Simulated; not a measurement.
Isolated molecules relaxed with PBE0-D4/def2-TZVP; ΔE leaves out vibrations. CCSD(T)/CBS is the MP2 limit (def2-TZVPP, def2-QZVPP) plus CCSD(T) − MP2 in def2-TZVPP, frozen cores. This one scheme is used for every species. def2 core potentials past Kr. For Sn outer-core shells are correlated without core-valence functions, which leaves a few kJ/mol of doubt a bond. One conformer a species, not always the lowest.

Consider the ligand exchange at the Sn–S bond: `C[S][Sn][NH2]` + H–F → `[NH2][Sn][F]` + CH₃SH.

| species | CCSD/CBS(def2) energy (Eh) |
| --- | --- |
| `C[S][Sn][NH2]` | -707.58111 |
| H–F | -100.38944 |
| `[NH2][Sn][F]` | -369.76421 |
| CH₃SH | -438.21275 |

Problem. Work out ΔE.

Solution. ΔE = (-369.76421) + (-438.21275) − (-707.58111) − (-100.38944) = -0.00641 Eh = -0.17 eV. CCSD(T)/CBS gives -0.12 eV.

Largest T1 diagnostic among the species: 0.017.

From BLYP to BHLYP (50 % exact exchange), in def2-TZVPP and without D4, ΔE moves by +0.07 eV. The D4 term adds +0.14 eV with B3LYP and +0.08 eV with PBE0; it sums over pairs of atoms, weighted by their polarisabilities, and B3LYP, whose exchange is more repulsive, gets the larger term.

B3LYP here is the variant with VWN-RPA as its local correlation; programs differ in this.

Wall times of runs on species here (2 to 9 atoms): PBE0-D4/def2-TZVPP single point (4 runs), 0.15 to 2.4 s each; PBE0-D4/def2-TZVP vibrational analysis (4 runs), 1.2 s to 1.8 min each. They ran on 2 to 4 threads of Arm Neoverse V2 or Intel Xeon 6975P-C (where recorded). Some hosts were shared with other jobs. The program was a development build.
